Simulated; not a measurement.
Input (SVWN5/def2-TZVPD):

Input:
```yaml
crystal:
  periodic: [false, false, false]
  atoms:
    - {symbol: K, position_ang: [-0.00000000, -0.00000000, -0.77636802]}
    - {symbol: O, position_ang: [0.00000000, 0.00000000, 1.53236270]}
    - {symbol: H, position_ang: [0.00000000, 0.00000000, 2.49209083]}
basis:
  gaussian:
    orbitals: def2-TZVPD
hamiltonian:
  xc: {name: SVWN5}
total_charge: -1
magnetization: {spin_polarized: true, initial_magnetization: 1}
output: {forces: true}
```

Output:

```
Functional definition: SVWN5
integrals: 0.02 GiB planned
565 factors; their error is unknown
mean field: 0.21 GiB planned
mean field evaluation 1: about -18263.2182 eV, gradient 9.4e1 eV
mean field evaluation 2: about -18212.6568 eV, gradient 1.8e2 eV
mean field evaluation 4: about -18326.4211 eV, gradient 1.7e1 eV
mean field evaluation 8: about -18328.0983 eV, gradient 1.2e-1 eV
mean field evaluation 16: about -18328.0812 eV, gradient 3.1e-4 eV
mean field evaluation 32: about -18327.2767 eV, gradient 1.5e0 eV
mean field evaluation 64: about -18327.3459 eV, gradient 4.0e-1 eV
mean field evaluation 96: about -18327.2767 eV, gradient 1.5e0 eV
mean field -18328.08121754 eV, -673.5445615250 hartree, gradient 1.6e-5 eV, S^2 0.750120; 12 other end points of the search recorded, 0 dependent functions left out
the calculation of the forces begins
reference -18328.08126292 eV, -673.5445631927 hartree; 15, 14 occupied and 70, 71 virtual orbitals, 565 factors
Total energy: -18328.08126292 eV, -673.5445631927 hartree
Atom 0 at    -0.000000    -0.000000    -0.776368 Å, force     0.000000    -0.000000     0.215691 eV/Å
Atom 1 at     0.000000     0.000000     1.532363 Å, force    -0.000000     0.000000    -0.675601 eV/Å
Atom 2 at     0.000000     0.000000     2.492091 Å, force     0.000000    -0.000000     0.459910 eV/Å
Dipole moment:     0.000000    -0.000000     0.793216 e Å
```
